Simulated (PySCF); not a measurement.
Vertical excitations of a molecule C2H4N2OSi from PySCF with TDDFT-PBE/def2-SVPD, as energy in eV (oscillator strength): 3.00 (0.000), 3.06 (0.000), 4.65 (0.000), 5.40 (0.028), 5.50 (0.007), 5.89 (0.001), 5.94 (0.003), 6.02 (0.056), 6.04 (0.023), 6.07 (0.007). Lowest triplet (TDA): 2.50 eV. Geometry optimised at B3LYP-D3(BJ)/def2-SVP. One conformer was computed; it need not be the lowest.

Problem. Which structure fits?
A. N#C/N=C\[SiH2]O
B. N#C/N=C/O[SiH3]
C. O[SiH]1N=CC=N1
D. N#C/C=N/[SiH2]O

Solution. C, O[SiH]1N=CC=N1
